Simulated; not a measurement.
Reaction (ligand exchange at the In–C bond): `O[CH2][In]([F])[F]` + NH₃ → `[NH2][In]([F])[F]` + CH₃OH

Gas-phase electronic energies from the program, PBE0-D4/def2-TZVP geometries. CCSD(T)/CBS adds triple-zeta CCSD(T) − MP2 to the extrapolated MP2 energy (def2 sets, frozen cores). This one scheme is used for every species. Functionals use def2-TZVPP. Elements past krypton have def2 core potentials. For In outer-core shells are correlated without core-valence functions, which leaves a few kJ/mol of doubt a bond. Each species was taken in one conformer, which may not be the lowest.

CCSD(T)/CBS gives -6.3 kcal/mol.

(1) Another level gave -1.7 kcal/mol. Which?
A. B97M-V/def2-TZVPP
B. CCSD/def2-TZVPP
C. B2PLYP/def2-TZVPP
D. PBE/def2-TZVPP

(2) What do rigid-rotor, harmonic-oscillator terms from PBE0-D4/def2-TZVP frequencies (298.15 K, 1 bar) make of the CCSD(T)/CBS value? (Estimate.)

Largest T1 diagnostic among the species: 0.016.

Answers

(1) D. PBE -1.7, CCSD/def2-TZVPP -7.3, B97M-V -3.9, B2PLYP -5.6 kcal/mol.

(2) The program gave: ΔZPE = +0.2 kcal/mol, ΔH = -6.5 kcal/mol, ΔS = 13 J/(mol·K), ΔG = -7.5 kcal/mol. Modes under 50 cm⁻¹ make the entropy rough.

In def2-TZVPP, CCSD(T) changes the Hartree–Fock value by +5.4 kcal/mol (the triples alone add +0.8 kcal/mol) and MP2 changes it by +5.5 kcal/mol. At CCSD(T), def2-SVP lies −1.7 kcal/mol from the extrapolated value and def2-TZVPP −0.1 kcal/mol. From BLYP to BHLYP (50 % exact exchange), in def2-TZVPP and without D4, ΔE moves by −4.4 kcal/mol.

CCSD(T)/CBS has its own doubt, a few kJ/mol and more with outer-core shells, so smaller differences from it don't rank the levels.

Wall times of runs on species here (4 to 8 atoms): PBE0-D4/def2-TZVPP single point (4 runs), 0.46 to 3.4 s each on 2 threads; PBE0-D4/def2-TZVP vibrational analysis (4 runs), 7.5 to 66 s each on 2 threads, plus one NVIDIA H100 GPU for one of the runs. The processor was AMD EPYC 7R13 (where recorded). Some hosts and some GPUs were shared with other jobs. The program was a development build.
